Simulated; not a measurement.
Q: Isoelectronic series with 3 electrons, each ion in its NIST ground configuration. All-electron calculation, scalar-relativistic Kohn-Sham, PBE, spin-polarised, spherical densities, finite nucleus; open shells are filled with parallel spins first (spin-orbit coupling, left out, can overturn this in heavy ions); Fermi nuclear charge, rms radius of each element as measured or else 0.836 A^(1/3) + 0.57 fm. Program: a radial shooting solver on a logarithmic mesh with Libxc functionals. Total energies (hartree) and mean radii <r> (bohr) (* marks an orbital that is empty in some or all of the ions):

ion,configuration,E (hartree),2p up*,2s up,1s down
K16+,[He] 2s1,-388.81103,0.2884,0.3357,0.08030
Co24+,[He] 2s1,-800.59691,0.1963,0.2299,0.05575
Br32+,[He] 2s1,-1365.37200,0.1484,0.1739,0.04246
Sb48+,[He] 2s1,-2982.88207,0.09880,0.1150,0.02827
Pr56+,[He] 2s1,-4056.7699,0.08423,0.09732,0.02397
Ho64+,[He] 2s1,-5327.4155,0.07313,0.08370,0.02064
Re72+,[He] 2s1,-6816.1586,0.06437,0.07279,0.01796
Bi80+,[He] 2s1,-8551.6217,0.05726,0.06375,0.01573
Pa88+,[He] 2s1,-10572.9195,0.05135,0.05607,0.01382
Es96+,[He] 2s1,-12935.1382,0.04635,0.04937,0.01215

Estimate the row of Tc40+ ([He] 2s1).

A: E (hartree) -2089.78004; 2p up* 0.1189; 2s up 0.1390; 1s down 0.03408.

Timing: 11 timed runs behind this took 0.07 to 0.1 s of wall time each (median 0.09 s), on one thread (processor not recorded).
